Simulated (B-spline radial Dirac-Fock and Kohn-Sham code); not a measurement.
**Electron momentum distribution of No¹⁴⁺: Compton profiles**

System: nobelium as No¹⁴⁺, 1s2 2s2 2p6 3s2 3p6 3d10 4s2 4p6 4d10 4f14 5s2 5p6 5d10 5f7 6s2 6p1.

These are calculated numbers from a B-spline atomic structure program; the model is the impulse approximation on relativistic Hartree-Fock (Dirac-Fock) wave functions, averaged over the configuration. pz is in atomic units of momentum; subshell profiles are per electron, for a selection of subshells; open shells are spread over both j values by their weights.

```
 pz   J total   J 2p1/2   J 3d3/2   J 5p1/2   J 6p3/2
  0     6.296    0.0107    0.0213     0.123     0.263
0.2     6.272    0.0107    0.0213     0.123     0.263
0.3     6.243    0.0107    0.0213     0.123     0.262
0.4     6.203    0.0107    0.0213     0.123     0.261
0.5     6.153    0.0107    0.0213     0.123     0.259
0.6     6.095    0.0107    0.0213     0.122     0.255
0.8     5.959    0.0107    0.0213     0.122     0.243
  1     5.806    0.0107    0.0213     0.121     0.221
1.2     5.647    0.0107    0.0213     0.120     0.192
1.4     5.490    0.0107    0.0213     0.118     0.159
1.6     5.340    0.0107    0.0213     0.115     0.124
1.8     5.196    0.0107    0.0213     0.112    0.0929
  2     5.055    0.0107    0.0213     0.107    0.0673
2.5     4.693    0.0107    0.0213    0.0926    0.0329
  3     4.276    0.0107    0.0213    0.0748    0.0265
  4     3.353    0.0107    0.0213    0.0405    0.0221
  5     2.614    0.0107    0.0213    0.0192   0.00997
  7     1.855    0.0107    0.0211    0.0103   0.00320
 10     1.235    0.0106    0.0205   0.00704   0.00179
 15    0.6335    0.0103    0.0172   0.00122  0.000359
 20    0.3668   0.00977    0.0123   0.00103  0.000267
 30    0.1517   0.00783   0.00451  0.000223  3.47e-05
 40   0.07472   0.00557   0.00141  6.45e-05  2.50e-05
 60   0.02508   0.00237  0.000151  4.95e-05  1.14e-05
100  0.006316  0.000432  4.72e-06  1.04e-05  1.08e-06
```

J(0) = 6.296. The 6s1/2 subshell gives the largest part, 11 %.

Mean momentum ⟨p⟩ by subshell (a.u.): 1s1/2 138, 2s1/2 48.9, 2p1/2 62.8, 2p3/2 46.7, 3s1/2 23.7, 3p1/2 28.1, 3p3/2 23.3, 3d3/2 28.0, 3d5/2 26.7, 4s1/2 12.8, 4p1/2 14.4, 4p3/2 12.4, 4d3/2 14.1, 4d5/2 13.5, 4f5/2 15.0, 4f7/2 14.8, 5s1/2 6.72, 5p1/2 7.26, 5p3/2 6.37, 5d3/2 6.71, 5d5/2 6.46, 5f5/2 6.21, 5f7/2 6.11, 6s1/2 3.58, 6p1/2 3.76, 6p3/2 3.37.
